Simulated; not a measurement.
PBE against CCSD(T) for BCl. Each level is taken at its own relaxed geometries (where no basis is named, def2-TZVP; correlated levels with the program's default frozen cores; DFT functionals carry a dispersion term only where D3 is named; B3LYP without a tag has the VWN-RPA local term).

The structure compared is the lowest at CCSD(T) among those that both levels reach and that pass the checks made (modes over 15 cm⁻¹, clear bonding, no singlet with degenerate open orbitals and, where defined, T1 under 0.022 for singlets or 0.03 for open shells and <S²> within 0.1 of the pure value). Its geometry at PBE:

```xyz
2

B     -0.5259    -0.4821    -0.4906
Cl     0.5259     0.4821     0.4906
```
Charge 0, spin multiplicity 1.

```csv
quantity,B3LYP/6-31G*,LDA/6-31G*,PBE,r2SCAN,r2SCANh,PBE0,CAM-B3LYP,CCSD(T)
triplet above singlet (kcal/mol),53.4,53.1,50.6,44.2,44.0,48.7,53.2,[?]
mean Cl–B bond of the singlet (Å),1.745,1.736,1.732,1.724,1.720,1.718,1.708,[?]
highest mode of the singlet (cm⁻¹),813,824,815,831,840,845,858,[?]
```

### Question
Estimate the withheld CCSD(T) values from the levels shown.

### Answer

- triplet above singlet (kcal/mol), CCSD(T): 57.9
- mean Cl–B bond of the singlet (Å), CCSD(T): 1.725
- highest mode of the singlet (cm⁻¹), CCSD(T): 846

PBE − CCSD(T): triplet above singlet (kcal/mol) -7.3; mean Cl–B bond of the singlet (Å) +0.007; highest mode of the singlet (cm⁻¹) -31.

Energy differences are electronic, without zero-point terms. Open shells are unrestricted. Singlets are restricted at CCSD(T). Singlets are unrestricted at B3LYP/6-31G*, LDA/6-31G*, PBE, r2SCAN, r2SCANh, PBE0, CAM-B3LYP. CCSD(T) started from a stationary point reached with r2SCANh/def2-TZVP. Multiplicity 5 is left out (unconverged or unlike at the two levels, or too high above the lowest end found). The multiplicity alone is fixed; the levels may sit in different spatial states. 

CCSD(T) is a level with limits of its own, so these are differences from it and not errors. Differences are taken before rounding.
Like structures have the same bonds, angles within 12° and torsions within 30°; open shells and d-metal species must also agree within 0.045 Å and 12 % in the top mode, and such a diatomic may not be both longer by over 0.015 Å and stiffer by over 3 % at one level, to screen out the grossest mismatches of electronic state.
CCSD(T): The log notes that the restricted HF determinant, a minimum among restricted ones, is lowered by spin polarisation, as is common in HF with low-lying triplets, stretched bonds or diradicals.
Bonds are judged by distance (1.2 times the sum of covalent radii, 1.32 for bridging hydrogen, 1.5 where pieces are held stiffly; atoms across a flat four-ring of two O, N, S or halogen bridges, and doubly bridged s-block atoms, are not joined).
